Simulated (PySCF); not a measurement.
Members of one series of related molecules.

All values: CAM-B3LYP/def2-SVPD (PySCF) at PBE0-D3(BJ)/def2-SVP geometries, gas phase, one conformer each. Core orbitals are frozen in the response; Δα² is half the sum of the squared differences of the principal polarisabilities. Atoms past krypton carry effective core potentials. The calculation is non-relativistic apart from the core potentials, for bromine too.

(1) Rank by dipole moment, highest first.
A. MoO2Br2, `[O]=[Mo](=[O])([Br])[Br]`
B. MoO2(NH2)2, `[NH2][Mo]([NH2])(=[O])=[O]`
C. MoO2(OH)2, `[O]=[Mo](=[O])([OH])[OH]`
D. MoO2Me2, `[CH3][Mo]([CH3])(=[O])=[O]`
E. MoO2(CH2SiH3)2, `[O]=[Mo](=[O])([CH2][SiH3])[CH2][SiH3]`
F. MoO2F2, `[O]=[Mo](=[O])([F])[F]`

(2) Rank by polarisability anisotropy Δα, highest first.
A. MoO2Cl2, `[O]=[Mo](=[O])([Cl])[Cl]`
B. MoO2Br2, `[O]=[Mo](=[O])([Br])[Br]`
C. MoO2(CH2SiH3)2, `[O]=[Mo](=[O])([CH2][SiH3])[CH2][SiH3]`
D. MoO2(OH)2, `[O]=[Mo](=[O])([OH])[OH]`
E. MoO2F2, `[O]=[Mo](=[O])([F])[F]`
F. MoO2Me2, `[CH3][Mo]([CH3])(=[O])=[O]`

(3) Rank by HOMO–LUMO gap, highest first.
A. MoO2(CH2SiH3)2 (`[O]=[Mo](=[O])([CH2][SiH3])[CH2][SiH3]`)
B. MoO2(OH)2 (`[O]=[Mo](=[O])([OH])[OH]`)
C. MoO2F2 (`[O]=[Mo](=[O])([F])[F]`)
D. MoO2Br2 (`[O]=[Mo](=[O])([Br])[Br]`)
E. MoO2(SMe)2 (`C[S][Mo](=[O])(=[O])[S]C`)
F. MoO2Cl2 (`[O]=[Mo](=[O])([Cl])[Cl]`)

Results:

(1) B (4.24 D), E (3.91 D), D (3.57 D), C (2.57 D), A (1.40 D), F (0.94 D).

(2) C (9.04 Å³), B (4.55 Å³), A (2.54 Å³), F (1.60 Å³), E (1.09 Å³), D (0.74 Å³).

(3) B (9.49 eV), C (9.34 eV), F (8.43 eV), A (8.15 eV), D (7.46 eV), E (6.59 eV).

All values together:

```
                                SMILES                        change       formula  μ (D)  HOMO (eV)  LUMO (eV)  α (Å³)  Δα (Å³)  electrons  α per electron (Å³)  ΔSCF removal energy (eV)
              [O]=[Mo](=[O])([Cl])[Cl]                        parent       Cl2MoO2   1.08     -11.42      -3.00   10.52     2.54         92                0.114                         –
            [NH2][Mo]([NH2])(=[O])=[O]      ligand (both): Cl to NH2      H4MoN2O2   4.24      -9.14      -0.81    9.39     1.42         76                0.124                      9.88
              C[S][Mo](=[O])(=[O])[S]C      ligand (both): Cl to SMe    C2H6MoO2S2   4.56      -8.61      -2.01   17.14     5.83        108                0.159                      9.22
                [O]=[Mo](=[O])([F])[F]        ligand (both): Cl to F        F2MoO2   0.94     -11.72      -2.38    6.06     1.09         76                0.080                     12.63
            [CH3][Mo]([CH3])(=[O])=[O]       ligand (both): Cl to Me      C2H6MoO2   3.57     -10.11      -1.76   10.58     1.60         76                0.139                     10.88
              [O]=[Mo](=[O])([Br])[Br]       ligand (both): Cl to Br       Br2MoO2   1.40     -10.52      -3.06   12.97     4.55        128                0.101                     11.42
[O]=[Mo](=[O])([CH2][SiH3])[CH2][SiH3]  ligand (both): Cl to CH2SiH3  C2H10MoO2Si2   3.91      -9.88      -1.73   19.00     9.04        108                0.176                         –
              [O]=[Mo](=[O])([OH])[OH]       ligand (both): Cl to OH        H2MoO4   2.57     -10.78      -1.29    7.66     0.74         76                0.101                     11.54
```

Conformers: `[NH2][Mo]([NH2])(=[O])=[O]` (singlet state); `C[S][Mo](=[O])(=[O])[S]C` (singlet state); `[O]=[Mo](=[O])([CH2][SiH3])[CH2][SiH3]` (singlet state); `[O]=[Mo](=[O])([OH])[OH]` (singlet state).

A dash marks a removal energy that wasn't run or isn't settled.

Q: Give the shifts from the parent, `[O]=[Mo](=[O])([Cl])[Cl]`.

A: 
```tsv
SMILES	change in μ (D)	change in HOMO (eV)	change in LUMO (eV)	change in mean α (Å³)
[NH2][Mo]([NH2])(=[O])=[O]	+3.16	+2.28	+2.19	-1.13
C[S][Mo](=[O])(=[O])[S]C	+3.48	+2.81	+0.99	+6.62
[O]=[Mo](=[O])([F])[F]	-0.14	-0.30	+0.62	-4.46
[CH3][Mo]([CH3])(=[O])=[O]	+2.49	+1.31	+1.24	+0.06
[O]=[Mo](=[O])([Br])[Br]	+0.32	+0.90	-0.06	+2.45
[O]=[Mo](=[O])([CH2][SiH3])[CH2][SiH3]	+2.83	+1.54	+1.27	+8.48
[O]=[Mo](=[O])([OH])[OH]	+1.49	+0.64	+1.71	-2.86
```

Q: By how much does the ΔSCF value exceed −ε(HOMO) over the species that have both?

A: By 0.61 to 0.92 eV, 0.78 eV on average, over 6 species.

Time and hardware: 8 timed runs behind this (TDDFT CAM-B3LYP/def2-SVPD; inputs of 5 to 17 atoms) needed 17 s to 9.4 min of wall time each (median 2.3 min), on one thread of Intel Xeon Platinum 8488C or Intel Xeon at 2.5 GHz (where recorded). Some hosts were shared, so the times are rough.
